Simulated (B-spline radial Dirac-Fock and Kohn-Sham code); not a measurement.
**U²⁶⁺: scattering cross sections and density moments**

System: uranium as U²⁶⁺ in the configuration 1s2 2s2 2p6 3s2 3p6 3d10 4s2 4p6 4d10 4f14 5s2 5p4.

These are calculated numbers from a radial atomic solver; the model is Dirac-Fock densities.

| Item | Value |
| --- | --- |
| Sum of ⟨r⟩ | 18.04 bohr |
| Sum of ⟨r²⟩ | 7.786 bohr² |
| Sum of ⟨1/r⟩ | 761.22 per bohr |
| Langevin diamagnetic susceptibility | -6.17 × 10⁻⁶ cm³/mol |
| Lamb shielding (α²/3)Σ⟨1/r⟩ | 13510 ppm |

Coherent scattering is the Thomson cross section weighted by f₀², without anomalous dispersion; incoherent scattering is Klein-Nishina weighted by S. The Lamb formula is the non-relativistic shielding expression. Electron correlation is left out. A dash stands where the photon energy is too low for the approximation behind that column; near and below the binding energies the other columns are rough too.

```tsv
hν (keV)	coherent (b)	incoherent (b)	incoherent per electron (b)
1	2882	–	–
2	2834	–	–
5	2541	2.214	0.0335
20	975.6	12.40	0.188
30	586.9	16.71	0.253
100	95.68	25.03	0.379
200	28.81	23.79	0.360
500	5.378	18.33	0.278
```

Incoherent scattering overtakes coherent scattering between 200 and 500 keV.
